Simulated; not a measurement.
Q: Species: Ra2+. Configuration: [Hg] 6p5 7p1 (not the ground configuration). Calculated with a radial shooting solver on a logarithmic mesh with Libxc functionals: scalar-relativistic Kohn-Sham, PBEsol, spin-polarised, spherical densities, point nucleus; open shells are filled with parallel spins first (spin-orbit coupling, left out, can overturn this in heavy ions). Some entries of the table are withheld. Estimate them.

orbital  occ.  eigenvalue (Ry)  r(max) (bohr)  <r> (bohr)
1s up       1        -7660.634       0.008774     0.01455
1s down     1        -7660.631       0.008774     0.01455
2s up       1        -1408.964        0.05163     0.06117
2s down     1        -1408.963        0.05163     0.06117
2p up       3        -1186.938        0.04364     0.05640
2p down     3        -1186.936        0.04364     0.05640
3s up       1        -350.4982         0.1459      0.1578
3s down     1        -350.4964         0.1459      0.1578
3p up       3        -288.1598         0.1476      0.1611
3p down     3        -288.1578         0.1476      0.1611
3d up       5        -230.4819         0.1204      0.1463
3d down     5        -230.4800         0.1204      0.1463
4s up       1        -86.97727         0.3258      0.3439
4s down     1        -86.97438         0.3258      0.3439
4p up       3        -66.58923         0.3464      0.3688
4p down     3        -66.58616         0.3464      0.3688
4d up       5        -44.86351         0.3503      0.3843
4d down     5        -44.86011         0.3503      0.3843
4f up       7        -21.37595         0.3078      0.3877
4f down     7        -21.37232         0.3078      0.3877
5s up       1        -19.15768         0.6882      0.7311
5s down     1        -19.15006         0.6882      0.7311
5p up       3        -13.06343         0.7650      0.8253
5p down     3        -13.05574         0.7651      0.8251
5d up       5         -6.41571         0.8810      0.9947
5d down     5         -6.40236         0.8808      0.9929
6s up       1              (1)          1.510       1.649
6s down     1              (2)          1.506       1.645
6p up       3         -2.45146            (3)       2.005
6p down     2         -2.38939            (4)       2.005
7s up       0         -1.11782          3.524       3.813
6d up       0         -1.09566          2.524       2.988
7s down     0         -1.05818          3.505       3.746
6d down     0         -1.03607          2.529       2.971
7p up       1         -0.80960            (5)       4.687

A: 
(1) 6s up eigenvalue (Ry): -3.86492
(2) 6s down eigenvalue (Ry): -3.81057
(3) 6p up r(max) (bohr): 1.803
(4) 6p down r(max) (bohr): 1.800
(5) 7p up r(max) (bohr): 4.429

Timing: the run behind this took 0.4 s (wall time) on one thread (processor not recorded).
